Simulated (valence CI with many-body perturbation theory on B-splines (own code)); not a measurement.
**Rf XCII: E2, M1 decay**

Level of theory: relativistic CI+MBPT: three valence electrons over a frozen Dirac-Fock core [Ne], radial functions for each j: 11 s, 11 p, 10 d, 8 f, 5 g, 2 h, with the one-electron correlation potential Σ1, the two-electron term Σ2, the three-electron term Σ3, Breit, model QED; selected CI, second order for the rest, scaled by the run's own slope (own B-spline code, finite nucleus).

The last digits are not significant, and no measured levels were compared; by estimate large intervals hold to a few tenths of a per cent, small ones and those within an open d or f shell to about a per cent.

Lines 1 to 28 of 28 in falling wavelength, among levels below 641.41 Ry, chosen from the decays that carry over 1 % of a level's rate. Wavelengths and rates use the calculated energies. Electric multipoles are in the length gauge, E1 and E2 with the static RPA response of the core. Weak lines are less certain than strong ones. Lines between different terms over intervals too small for the method are left out, as are lines whose strength nearly cancels. The highest levels of a list are the least certain.

Levels are named by their leading jj configuration (3d3/2^4 stands for four electrons in 3d with j = 3/2), which in mixed levels can hold well under half, so a name can repeat and another be missing. Letters in brackets count levels of one name in rising energy.

| λ vac (nm) | Upper | Lower | Type | A (s⁻¹) | Branch % |
| --- | --- | --- | --- | --- | --- |
| 0.6373 | (3s 3p3/2 3d5/2) J=9/2 | (3s 3p1/2 3d5/2) J=7/2 | M1 | 3.28e+10 | 85.7 |
| 0.6373 | (3s 3p3/2 3d5/2) J=9/2 | (3s 3p1/2 3d5/2) J=7/2 | E2 | 1.60e+09 | 4.2 |
| 0.6358 | (3s 3p1/2 3p3/2) J=3/2 [a] | (3s 3p1/2^2) J=1/2 | M1 | 3.42e+10 | 6.5 |
| 0.6292 | (3s 3p3/2 3d5/2) J=9/2 | (3s 3p1/2 3d5/2) J=5/2 [a] | E2 | 3.06e+09 | 8.0 |
| 0.6263 | (3s 3p1/2 3p3/2) J=5/2 | (3s 3p1/2^2) J=1/2 | E2 | 4.13e+09 | 9.6 |
| 0.6193 | (3s^2 3p3/2) J=3/2 | (3s^2 3p1/2) J=1/2 | M1 | 3.30e+10 | 47.6 |
| 0.6193 | (3s^2 3p3/2) J=3/2 | (3s^2 3p1/2) J=1/2 | E2 | 5.10e+09 | 7.4 |
| 0.4822 | (3s 3p1/2 3d3/2) J=3/2 [a] | (3s^2 3p1/2) J=1/2 | E2 | 2.95e+09 | 2.5 |
| 0.4762 | (3s 3p1/2 3d3/2) J=5/2 | (3s^2 3p1/2) J=1/2 | E2 | 1.17e+10 | 15.7 |
| 0.4712 | (3p1/2^2 3d3/2) J=3/2 | (3s 3p1/2^2) J=1/2 | E2 | 1.82e+10 | 5.2 |
| 0.4108 | (3p1/2 3d3/2 3d5/2) J=7/2 [a] | (3s 3p1/2 3d3/2) J=5/2 | E2 | 2.39e+10 | 1.2 |
| 0.4100 | (3p1/2 3d5/2^2) J=3/2 | (3s 3p1/2 3d5/2) J=3/2 | E2 | 4.05e+10 | 1.0 |
| 0.4093 | (3s 3d5/2^2) J=7/2 | (3s^2 3d5/2) J=5/2 | E2 | 7.58e+10 | 1.5 |
| 0.4087 | (3p1/2 3d5/2^2) J=5/2 | (3s 3p1/2 3d5/2) J=5/2 [b] | E2 | 4.89e+10 | 1.3 |
| 0.4085 | (3p1/2 3d5/2^2) J=9/2 | (3s 3p1/2 3d5/2) J=7/2 | E2 | 4.49e+10 | 1.4 |
| 0.4083 | (3s 3p1/2 3d5/2) J=5/2 [b] | (3s^2 3p1/2) J=1/2 | E2 | 4.25e+10 | 2.4 |
| 0.4081 | (3s 3d5/2^2) J=3/2 | (3s^2 3d5/2) J=5/2 | E2 | 6.36e+10 | 1.1 |
| 0.4079 | (3p1/2 3d3/2 3d5/2) J=9/2 | (3s 3p1/2 3d3/2) J=5/2 | E2 | 3.45e+10 | 2.0 |
| 0.4078 | (3s 3p1/2 3d5/2) J=3/2 | (3s^2 3p1/2) J=1/2 | E2 | 4.64e+10 | 1.3 |
| 0.4065 | (3p1/2^2 3d5/2) J=5/2 | (3s 3p1/2^2) J=1/2 | E2 | 3.66e+10 | 2.0 |
| 0.4064 | (3p1/2 3d5/2^2) J=7/2 | (3s 3p1/2 3d5/2) J=5/2 [a] | E2 | 4.54e+10 | 1.3 |
| 0.4062 | (3s 3p3/2 3d5/2) J=1/2 | (3s^2 3p3/2) J=3/2 | E2 | 4.64e+10 | 1.1 |
| 0.4045 | (3p1/2 3d3/2 3d5/2) J=3/2 [a] | (3s 3p1/2 3d3/2) J=3/2 [a] | E2 | 2.88e+10 | 1.0 |
| 0.4038 | (3p1/2 3d3/2 3d5/2) J=1/2 | (3s 3p1/2 3d3/2) J=3/2 [a] | E2 | 3.24e+10 | 1.5 |
| 0.2275 | (3s^2 4p1/2) J=1/2 | (3s^2 3p3/2) J=3/2 | E2 | 1.75e+12 | 1.5 |
| 0.1981 | (3s^2 4p3/2) J=3/2 | (3s^2 3p3/2) J=3/2 | E2 | 9.80e+11 | 1.5 |
| 0.1501 | (3s^2 4p3/2) J=3/2 | (3s^2 3p1/2) J=1/2 | E2 | 1.03e+12 | 1.5 |
| 0.1436 | (3s^2 4f5/2) J=5/2 | (3s^2 3p1/2) J=1/2 | E2 | 1.17e+13 | 1.1 |

The calculation behind this took 77 s of wall time on one thread of Arm Neoverse V1. The host was shared, so the time is rough.
